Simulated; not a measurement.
Consider the cleavage of the Si–Si bond: `S[SiH2][SiH2]CCl` + NH₃ → `N[SiH2]CCl` + `[SiH3]S`.

Isolated molecules relaxed with PBE0-D4/def2-TZVP; ΔE leaves out vibrations. CCSD(T)/CBS adds triple-zeta CCSD(T) − MP2 to the extrapolated MP2 energy (def2 sets, frozen cores). This one scheme is used for every species. Functionals use def2-TZVPP. One conformer a species, not always the lowest.

Q: Is it downhill or uphill in electronic energy at CCSD(T)/CBS, and by how much? (An estimate is asked.)

A: The calculation gave: Downhill: ΔE = -0.53 eV.

Q: What do these levels give: ωB97M-V, PBE0, HF/def2-TZVPP, CCSD(T)/def2-TZVPP, MP2/def2-QZVPP, MP2/CBS(def2)? (An estimate is asked.)

A: Computed: ωB97M-V -0.60, PBE0 -0.43, HF/def2-TZVPP -0.77, CCSD(T)/def2-TZVPP -0.53, MP2/def2-QZVPP -0.59, MP2/CBS(def2) -0.59 eV.

Largest T1 diagnostic among the species: 0.011.

The D4 term adds +0.05 eV with B3LYP and +0.03 eV with PBE0; it sums over pairs of atoms, weighted by their polarisabilities, and B3LYP, whose exchange is more repulsive, gets the larger term. From PBE to PBE0 (25 % exact exchange), in def2-TZVPP and without D4, ΔE moves by −0.07 eV. In def2-TZVPP, CCSD(T) changes the Hartree–Fock value by +0.24 eV (the triples alone add +0.04 eV) and MP2 changes it by +0.18 eV.

B3LYP here is the variant with VWN-RPA as its local correlation; programs differ in this.

Wall-clock times of runs on species here (4 to 12 atoms): PBE0-D4/def2-TZVPP single point (4 runs), 0.46 to 4.3 s each; CCSD(T)/def2-TZVPP single point (4 runs), 1.6 s to 3.5 min each. They ran on 2 to 4 threads of various AMD EPYC, Arm Neoverse and Intel Xeon processors (where recorded). Some hosts were shared, and the program was a development build.
